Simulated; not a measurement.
A set of 12 reactions (group exchange), with CCSD(T)/CBS values in kJ/mol:

```json
{"reaction": "`N#C[Si](C#N)(C#N)C#N` + `N#[C][SnH]([F])[F]` → `N#[C][Sn]([F])([F])[C]#N` + `N#C[SiH](C#N)C#N`", "ΔE": "14.0"}
{"reaction": "`C=[CH][ZnH]` + `[SiH3]C1C=N1` → `[SiH3]C1N=[C]1[ZnH]` + `C=C`", "ΔE": "-42.6"}
{"reaction": "`F[B](Cl)[GeH3]` + CH₃OH → `OC[B](Cl)[GeH3]` + H–F", "ΔE": "132.0"}
{"reaction": "`F[SiH2][SiH2]S` + `C=O` → `O=C[SiH2][SiH2]F` + H₂S", "ΔE": "73.0"}
{"reaction": "`C/C(F)=C/N` + BH₃ → `B/C=C(/C)F` + NH₃", "ΔE": "-100.1"}
{"reaction": "`C[O][Ga]([CH3])[F]` + `C=NC(N)(F)F` → `C[O][Ga]([F])[F]` + `C=NC(C)(N)F`", "ΔE": "-69.5"}
{"reaction": "`O[SiH2]O[SiH2]Cl` + SiH₄ → `O[SiH2]O[SiH2][SiH3]` + HCl", "ΔE": "118.2"}
{"reaction": "`C[N](C)[AlH2]` + `C[N]1[CH2][AlH]1` → `[AlH2][N]1[CH2][AlH]1` + `CN(C)C`", "ΔE": "-14.7"}
{"reaction": "`B[Se]CC` + `BF` → `CC[Se]BF` + BH₃", "ΔE": "26.8"}
{"reaction": "`O[SiH2][CH2][GeH3]` + `C#CC` → `CC#[C][GeH3]` + `C[SiH2]O`", "ΔE": "-25.9"}
{"reaction": "`FC1([TeH])CO1` + `C[SiH]1CO1` → `[TeH][SiH]1CO1` + `CC1(F)CO1`", "ΔE": "-91.9"}
{"reaction": "`NC[SiH2]Cl` + `C=[CH][SnH3]` → `Cl[SiH2][SnH3]` + `C=CCN`", "ΔE": "-15.3"}
```

Gas-phase electronic energies from the program, PBE0-D4/def2-TZVP geometries. CCSD(T)/CBS adds triple-zeta CCSD(T) − MP2 to the extrapolated MP2 energy (def2 sets, frozen cores). This one scheme is used for every species. Double bonds are as drawn, so ΔE can hold a change between cis and trans. DFT in def2-TZVPP. B3LYP here is the variant with VWN-RPA as its local correlation; programs differ in this. def2 core potentials past Kr. For Ga, Ge, Se, Sn, Te outer-core shells are correlated without core-valence functions, which leaves a few kJ/mol of doubt a bond. Scalar relativity is left out up to krypton. Each species was taken in one conformer, which may not be the lowest.

Task: Give the mean, mean absolute and largest difference (level minus CCSD(T)/CBS, kJ/mol) for: r2SCAN-D4, PBE0-D4, B3LYP-D4, ωB97M-V, B2PLYP, PBE, HF/def2-TZVPP, MP2/def2-TZVPP, SCS-MP2/def2-TZVPP, CCSD/def2-TZVPP, HF/def2-QZVPP, MP2/def2-QZVPP, HF/CBS(def2), CCSD/CBS(def2). (Best estimate.)

Result: The calculation gave: 
```
             level  mean  mean absolute  largest
         r2SCAN-D4   1.2            4.2      9.6
           PBE0-D4   0.1            4.5     10.8
          B3LYP-D4   2.1            4.2     10.0
           ωB97M-V   2.3            3.4      8.6
            B2PLYP   1.6            3.4     15.0
               PBE   1.1            7.4    -15.4
     HF/def2-TZVPP   0.3            9.8     31.2
    MP2/def2-TZVPP   0.3            3.8    -10.8
SCS-MP2/def2-TZVPP   0.7            4.3    -11.9
   CCSD/def2-TZVPP  -0.3            2.1      7.3
     HF/def2-QZVPP   0.2           10.1     32.3
    MP2/def2-QZVPP   0.5            3.6    -10.0
      HF/CBS(def2)   0.2           10.2     32.4
    CCSD/CBS(def2)   0.0            1.2      2.8
```

The largest T1 diagnostic in the set is 0.015, for `N#[C][Sn]([F])([F])[C]#N` (customary mark 0.02).

CCSD(T)/CBS is a level of theory with its own doubt, and the functionals carry their triple-zeta basis error, so these figures describe this set and don't rank the functionals.

Wall-clock times of runs on species here (2 to 13 atoms): PBE0-D4/def2-TZVPP single point (47 runs), 0.15 to 7 s each on 2 to 4 threads, plus one NVIDIA H100 GPU for one of the runs; B3LYP-D4/def2-TZVPP single point (47 runs), 0.25 to 11 s each on 2 to 4 threads, plus one NVIDIA H100 GPU for one of the runs; CCSD(T)/def2-QZVPP single point (12 runs), 0.75 to 87 s each on 2 threads, plus one NVIDIA H100 GPU for 3 of the runs; wB97M-V/def2-TZVPP single point (47 runs), 0.55 to 25 s each on 2 to 4 threads, plus one NVIDIA H100 GPU for one of the runs; PBE0-D4/def2-TZVP relaxation (47 runs), 0.6 s to 2 min each on 2 to 4 threads, plus one NVIDIA H100 GPU for 3 of the runs; PBE0-D4/def2-TZVP vibrational analysis (36 runs), 1.2 s to 5.2 min each on 2 to 4 threads, plus one NVIDIA H100 GPU for 2 of the runs. They ran on various AMD EPYC, Arm Neoverse and Intel Xeon processors (where recorded). Some hosts and some GPUs were shared, so the times are rough. The program was a development build.
